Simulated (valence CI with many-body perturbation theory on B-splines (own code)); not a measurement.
## Mc108+: calculated level list

Method: relativistic CI+MBPT: five valence electrons over a frozen Dirac-Fock core [He], a basis of 9 s, 9 p, 8 d, 6 f, 3 g, 1 h functions for each j, with the one-electron correlation potential Σ1, the two-electron term Σ2, the three-electron term Σ3, Breit, model QED; selected CI, second order for the rest (own B-spline code, finite nucleus).

The last digits are not significant, and no measured levels were compared; by estimate large intervals hold to a few tenths of a per cent, small ones and those within an open d or f shell to about a per cent. Among the levels kept, up to 1800 cm⁻¹ of a level comes from second order outside the variational space, and about a tenth of that is noise between levels of different J, which matters for small intervals. The start configuration was taken from a lighter ion of the sequence.

Levels 1 to 43 of 43, with energies above the lowest level, (2s^2 2p1/2^2 2p3/2) J=3/2. "Leading %" is the weight of the configuration and term that name the level; weights of strongly mixed levels are sums over their largest components and can fall short. In the jj column 3d3/2^4 stands for four electrons in 3d with j = 3/2. Lifetimes count E1, E2, E3, M1 and M2 decay at the calculated energies, and are blank where another channel may lead or the interval is too uncertain; long ones can be off by a factor of two.

| No. | Configuration | Term | J | E (eV) | Leading % | Second component | g | Lifetime | Leading jj |
| --- | --- | --- | --- | --- | --- | --- | --- | --- | --- |
| 1 | 2s2 2p3 | 2P° | 3/2 | 0 | 50 | 28 % 2s2 2p3 2D° | 1.245 |  | 2s^2 2p1/2^2 2p3/2 (100 %) |
| 2 | 2s2 2p3 | 4S° | 3/2 | 12978 | 56 | 44 % 2s2 2p3 2D° | 1.389 | 61.5 fs | 2s^2 2p1/2 2p3/2^2 (100 %) |
| 3 | 2s2 2p3 | 2D° | 5/2 | 12986 | 100 |  | 1.097 | 291 fs | 2s^2 2p1/2 2p3/2^2 (100 %) |
| 4 | 2s2 2p3 | 2P° | 1/2 | 13108 | 100 |  | 0.512 | 114 fs | 2s^2 2p1/2 2p3/2^2 (100 %) |
| 5 | 2s 2p4 | 4P | 5/2 | 13564 | 67 | 33 % 2s 2p4 2D | 1.368 | 2.39 fs | 2s 2p1/2^2 2p3/2^2 (100 %) |
| 6 | 2s 2p4 | 2S | 1/2 | 13776 | 66 | 23 % 2s 2p4 4P | 1.864 | 739 as | 2s 2p1/2^2 2p3/2^2 (100 %) |
| 7 | 2s 2p4 | 2P | 3/2 | 13781 | 55 | 34 % 2s 2p4 2D | 1.120 | 378 as | 2s 2p1/2^2 2p3/2^2 (100 %) |
| 8 | 2s2 2p2 3s | 4P | 1/2 | 19762 | 45 | 33 % 2s2 2p2 3s 2S | 1.944 | 396 as | 2s^2 2p1/2^2 3s (100 %) |
| 9 | 2s2 2p2 3p | 2P° | 1/2 | 19942 | 48 | 37 % 2s2 2p2 3p 4D° | 0.603 | 26.9 fs | 2s^2 2p1/2^2 3p1/2 (100 %) |
| 10 | 2s2 2p2 3p | 2P° | 3/2 | 23773 | 37 | 19 % 2s2 2p2 3p 4D° | 1.294 | 4.28 fs | 2s^2 2p1/2^2 3p3/2 (100 %) |
| 11 | 2s2 2p2 3d | 2D | 3/2 | 23922 | 44 | 31 % 2s2 2p2 3d 4F | 0.759 | 583 as | 2s^2 2p1/2^2 3d3/2 (100 %) |
| 12 | 2s2 2p2 3d | 2D | 5/2 | 24659 | 38 | 17 % 2s2 2p2 3d 4D | 1.164 | 109 as | 2s^2 2p1/2^2 3d5/2 (100 %) |
| 13 | 2s2 2p3 | 2P° | 3/2 | 26186 | 50 | 28 % 2s2 2p3 2D° | 1.240 | 19.0 fs | 2s^2 2p3/2^3 (99 %) |
| 14 | 2s 2p4 | 4P | 3/2 | 26643 | 88 | 8 % 2s 2p4 2D | 1.551 | 752 as | 2s 2p1/2 2p3/2^3 (100 %) |
| 15 | 2s 2p4 | 2D | 5/2 | 26674 | 67 | 33 % 2s 2p4 4P | 1.217 | 763 as | 2s 2p1/2 2p3/2^3 (100 %) |
| 16 | 2s 2p4 | 2D | 3/2 | 26836 | 59 | 41 % 2s 2p4 2P | 0.918 | 321 as | 2s 2p1/2 2p3/2^3 (100 %) |
| 17 | 2s 2p4 | 2P | 1/2 | 26841 | 66 | 34 % 2s 2p4 4P | 1.288 | 318 as | 2s 2p1/2 2p3/2^3 (100 %) |
| 18 | 2p5 | 2P° | 3/2 | 27498 | 99 |  | 1.243 | 256 as | 2p1/2^2 2p3/2^3 (99 %) |
| 19 | 2s2 2p2 4s | 4P | 1/2 | 30612 | 45 | 33 % 2s2 2p2 4s 2S | 1.971 | 604 as | 2s^2 2p1/2^2 4s (100 %) |
| 20 | 2s2 2p2 4p | 2P° | 1/2 | 30678 | 48 | 37 % 2s2 2p2 4p 4D° | 0.632 | 964 as | 2s^2 2p1/2^2 4p1/2 (100 %) |
| 21 | 2s2 2p2 4p | 2P° | 3/2 | 32250 | 37 | 19 % 2s2 2p2 4p 4D° | 1.312 | 4.17 fs | 2s^2 2p1/2^2 4p3/2 (100 %) |
| 22 | 2s2 2p2 4d | 2D | 3/2 | 32309 | 44 | 31 % 2s2 2p2 4d 4F | 0.777 | 817 as | 2s^2 2p1/2^2 4d3/2 (100 %) |
| 23 | 2s2 2p2 4d | 2D | 5/2 | 32625 | 38 | 17 % 2s2 2p2 4d 4D | 1.180 | 248 as | 2s^2 2p1/2^2 4d5/2 (100 %) |
| 24 | 2s2 2p2 4f | 2F° | 5/2 | 32645 | 43 | 29 % 2s2 2p2 4f 4G° | 0.836 | 468 as | 2s^2 2p1/2^2 4f5/2 (100 %) |
| 25 | 2s2 2p2 4f | 2F° | 7/2 | 32786 | 39 | 17 % 2s2 2p2 4f 2G° | 1.123 | 492 as | 2s^2 2p1/2^2 4f7/2 (100 %) |
| 26 | 2s2 2p2 3s | 4P | 3/2 | 32801 | 88 | 9 % 2s2 2p2 3s 2P | 1.607 | 690 as | 2s^2 2p1/2 2p3/2 3s (100 %) |
| 27 | 2s2 2p2 3s | 2D | 5/2 | 32807 | 66 | 34 % 2s2 2p2 3s 4P | 1.237 | 637 as | 2s^2 2p1/2 2p3/2 3s (100 %) |
| 28 | 2s2 2p2 3s | 2P | 1/2 | 32819 | 67 | 33 % 2s2 2p2 3s 4P | 1.251 | 300 as | 2s^2 2p1/2 2p3/2 3s (100 %) |
| 29 | 2s2 2p2 3s | 2D | 3/2 | 32826 | 64 | 36 % 2s2 2p2 3s 2P | 0.875 | 315 as | 2s^2 2p1/2 2p3/2 3s (100 %) |
| 30 | 2s2 2p2 3p | 4P° | 1/2 | 32967 | 50 | 28 % 2s2 2p2 3p 4D° | 1.696 | 27.3 fs | 2s^2 2p1/2 2p3/2 3p1/2 (100 %) |
| 31 | 2s2 2p2 3p | 4D° | 3/2 | 32968 | 51 | 24 % 2s2 2p2 3p 2D° | 1.061 | 28.2 fs | 2s^2 2p1/2 2p3/2 3p1/2 (100 %) |
| 32 | 2s2 2p2 3p | 2F° | 5/2 | 32970 | 51 | 30 % 2s2 2p2 3p 2D° | 0.970 | 29.6 fs | 2s^2 2p1/2 2p3/2 3p1/2 (100 %) |
| 33 | 2s2 2p2 3p | 2P° | 3/2 | 33103 | 43 | 21 % 2s2 2p2 3p 2D° | 1.242 | 10.4 fs | 2s^2 2p1/2 2p3/2 3p1/2 (98 %) |
| 34 | 2s 2p3 3s | 4P° | 5/2 | 33319 | 50 | 23 % 2s 2p3 3s 6S° | 1.509 | 781 as | 2s 2p1/2^2 2p3/2 3s (100 %) |
| 35 | 2s 2p3 3s | 2P° | 3/2 | 33386 | 35 | 21 % 2s 2p3 3s 4S° | 1.341 | 327 as | 2s 2p1/2^2 2p3/2 3s (99 %) |
| 36 | 2s 2p3 3p | 2D | 5/2 | 33507 | 28 | 19 % 2s 2p3 3p 4D | 1.242 | 222 as | 2s 2p1/2^2 2p3/2 3p1/2 (100 %) |
| 37 | 2s 2p3 3s | 2P° | 1/2 | 33512 | 44 | 28 % 2s 2p3 3s 4D° | 0.799 | 211 as | 2s 2p1/2^2 2p3/2 3s (100 %) |
| 38 | 2s 2p3 3p | 4P | 3/2 | 33518 | 30 | 18 % 2s 2p3 3p 6P | 1.563 | 548 as | 2s 2p1/2^2 2p3/2 3p1/2 (100 %) |
| 39 | 2s 2p3 3s | 2P° | 3/2 | 33543 | 41 | 20 % 2s 2p3 3s 4S° | 1.322 | 350 as | 2s 2p1/2^2 2p3/2 3s (99 %) |
| 40 | 2s 2p3 3p | 2P | 1/2 | 33686 | 37 | 19 % 2s 2p3 3p 4P | 1.244 | 160 as | 2s 2p1/2^2 2p3/2 3p1/2 (100 %) |
| 41 | 2s 2p3 3p | 2D | 3/2 | 33687 | 37 | 20 % 2s 2p3 3p 4F | 0.922 | 225 as | 2s 2p1/2^2 2p3/2 3p1/2 (100 %) |
| 42 | 2s2 2p2 5s | 4P | 1/2 | 35351 | 45 | 33 % 2s2 2p2 5s 2S | 1.983 | 1.03 fs | 2s^2 2p1/2^2 5s (100 %) |
| 43 | 2s2 2p2 5p | 2P° | 1/2 | 35384 | 48 | 37 % 2s2 2p2 5p 4D° | 0.645 | 1.31 fs | 2s^2 2p1/2^2 5p1/2 (100 %) |

The ionisation energy to 2s2 2p2 3P_0 of the next ion comes out as 42993 eV. All 43 levels together are meant to be complete up to 36157 eV.

Run time: the run behind this took 2.7 min on one thread of Arm Neoverse V1. The host was shared, so the time is rough.
